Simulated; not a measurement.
Molecule: 3,4-difluoro-2H-oxete, C3H2F2O (charge 0, singlet). SMILES: FC1OCC=1F
Structure (B3LYP-D3(BJ)/def2-TZVP minimum search):
```xyz
8

F      0.3162     1.9561     0.2651
C     -0.1072     0.7109     0.0928
C      0.4181    -0.4980    -0.0596
F      1.5755    -1.0970    -0.1210
O     -0.7465    -1.2218    -0.1743
C     -1.4652     0.0739    -0.0133
H     -2.0781     0.0420     0.8852
H     -2.0498     0.2804    -0.9075
```

Parts of the frozen-core correlation energy in cc-pwCVTZ (hartree). Frozen orbitals: 6; correlated occupied orbitals by spin: 17 and 17; virtual: 263 and 263. No spin-orbit coupling. No relativistic terms.

| term | value |
|---|---|
| reference (HF) | -388.54740 |
| MP2 opposite-spin | -0.90803 |
| MP2 same-spin | -0.31815 |
| CCSD correlation | -1.23202 |
| (T) | -0.05164 |
| T1 diagnostic | 0.013 |
| largest doubles amplitude | 0.057 |
